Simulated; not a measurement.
The chromium ion Cr+, 23 electrons, occupied as [Ne] 3s2 3p5.75 3d5 4f0.25 (fractional occupations, a model configuration).

Method: scalar-relativistic Kohn-Sham, B86b exchange with PBE correlation, spin-unpolarised, spherical densities, finite nucleus; Fermi nuclear charge, rms radius 3.6452 fm; computed with a radial shooting solver on a logarithmic mesh with Libxc functionals.

Energy parts (hartree):
| part | energy |
|---|---|
| total | -1050.05778 |
| kinetic | 1060.70253 |
| electron-nucleus | -2497.51187 |
| Hartree | 435.39616 |
| exchange-correlation | -48.64460 |

Orbitals (lengths in bohr, moments of r in powers of bohr):
orbital	occ.	eigenvalue (hartree)	<r^4>
1s	2	-216.5739	0.00007586
2s	2	-24.89095	0.01804
2p	6	-20.98112	0.01412
3s	2	-3.08326	1.439
3p	5.75	-2.03363	2.142
3d	5	-0.45597	16.10
4f	0.25	-0.06337	35500

The highest occupied level is 4f at -1.724 eV. The density falls to 0.001 e/bohr^3 at r = 3.49 bohr. The electron density at the nucleus is 1.151e+04 e/bohr^3 (large components only).

Time and hardware: the calculation behind this needed 0.17 s (wall time) on one thread (processor not recorded).
